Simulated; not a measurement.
`C[N]1[AlH][SiH2]1` + `O[Si]Cl` → `CO[Si]Cl` + `[NH]1[AlH][SiH2]1`  (substitution at a C–N bond)

Isolated molecules relaxed with PBE0-D4/def2-TZVP; ΔE leaves out vibrations. CBS: MP2 limit from def2 TZ/QZ plus the TZ coupled-cluster correction, frozen cores. This one scheme is used for every species. Functionals use def2-TZVPP. HSE06 is defined as in plane-wave codes. One conformer a species, not always the lowest.

Is it downhill or uphill in electronic energy at CCSD(T)/CBS, and by how much? (Estimate.)

The calculation gave: Uphill: ΔE = +4.4 kcal/mol.

What do these levels give: BHLYP-D4, PBE-QIDH, HSE06, MP2/def2-SVP, CCSD/def2-TZVPP, CCSD/CBS(def2)? (An estimate is asked.)

The program gave: BHLYP-D4 3.4, PBE-QIDH 4.9, HSE06 4.7, MP2/def2-SVP 5.2, CCSD/def2-TZVPP 4.3, CCSD/CBS(def2) 4.2 kcal/mol.

What do rigid-rotor, harmonic-oscillator terms from PBE0-D4/def2-TZVP frequencies (298.15 K, 1 bar) make of the CCSD(T)/CBS value? (Estimate.)

The program gave: ΔZPE = +0.3 kcal/mol, ΔH = +4.8 kcal/mol, ΔS = 4 J/(mol·K), ΔG = +4.5 kcal/mol.

Largest T1 diagnostic among the species: 0.015.

In def2-TZVPP, CCSD(T) changes the Hartree–Fock value by +2.1 kcal/mol (the triples alone add +0.2 kcal/mol) and MP2 changes it by +2.9 kcal/mol. Leaving LDA and LC-ωPBE aside and taking each functional with its dispersion term where it has one, the values, not all of them listed here, spread over 1.8 kcal/mol, from BHLYP-D4 to revPBE-D4.

Wall times of runs on species here (4 to 10 atoms): CCSD(T)/def2-SVP single point (4 runs), 0.55 to 3.7 s each; PBE0-D4/def2-TZVPP single point (4 runs), 1.1 to 4.1 s each; LC-wPBE/def2-TZVPP single point (2 runs), 2.4 to 3.8 s each; PBE0-D4/def2-TZVP vibrational analysis (4 runs), 26 s to 2.9 min each. They ran on 2 threads of Arm Neoverse V1 (where recorded). Some hosts were shared with other jobs. The program was a development build.
